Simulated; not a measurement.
All-electron atom: the beryllium ion Be3+ in 2p1 (not the ground configuration). Calculated with a radial shooting solver on a logarithmic mesh with Libxc functionals: non-relativistic Kohn-Sham, PBE, spin-polarised, spherical densities, point nucleus; open shells are filled with parallel spins first.

Unscreened Slater integrals over Kohn-Sham orbitals (hartree). They are taken over the spin-up orbitals. Empty in this configuration: 1s.

integral     value
F0(2p,2p)  0.72562
F2(2p,2p)  0.35156
F0(2p,1s)  0.96785
G1(2p,1s)  0.21040
F0(1s,1s)   2.4467

Derived for the open shells (J is the average intra-shell exchange parameter used in DFT+U). 2p: J = F2/5 = 0.07031 hartree.

Run time: the calculation behind this took 0.06 s of wall time on one thread (processor not recorded).
